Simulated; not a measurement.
One start relaxed at several levels (unnamed code in def2-TZVP; correlated levels with the program's default frozen cores; the program runs unrestricted): [silanone]+, multiplicity 2.

```xyz
4

Si     0.0004     0.0329     0.0229
O     -0.2592     1.5280    -0.0242
H     -1.0592    -0.9859    -0.0170
H      1.3181    -0.5751     0.0183
```
Charge +1, spin multiplicity 2.

CCSD(T) started from a stationary point reached with PBE0/def2-TZVP. Bonds are judged by distance (1.2 times the sum of covalent radii, 1.32 for bridging hydrogen, 1.5 where pieces are held stiffly; atoms across a flat four-ring of two O, N, S or halogen bridges, and doubly bridged s-block atoms, are not joined).

The multiplicity alone is fixed; the levels may sit in different spatial states.

| level | first stationary point | lowering from it (kcal/mol) | final structure | point group | O–Si bonds (Å) | Si–H bonds (Å) | lowest mode (cm⁻¹) | rough cost (core-s, shared machine) |
|---|---|---|---|---|---|---|---|---|
| PBE | minimum | 0.0 | same bonds | C2v | 1.606 | 1.494 | 403 | 50 |
| r2SCAN | minimum | 0.0 | same bonds | C2v | 1.603 | 1.476 | 468 | 70 |
| B3LYP (VWN5) | minimum | 0.0 | same bonds | C2v | 1.607 | 1.472 | 490 | 70 |
| PBE0 | minimum | 0.0 | same bonds | C2v | 1.604 | 1.475 | 492 | 70 |
| CCSD(T) | minimum | 0.0 | same bonds | C2v | 1.615 | 1.468 | 515 | 700 (from a pre-relaxed start) |

No other multiplicity that converged ends lower.
PBE, r2SCAN, B3LYP (VWN5), PBE0: At the end point <S²> = 0.76.
CCSD(T): At the end point <S²> of the reference = 0.76.
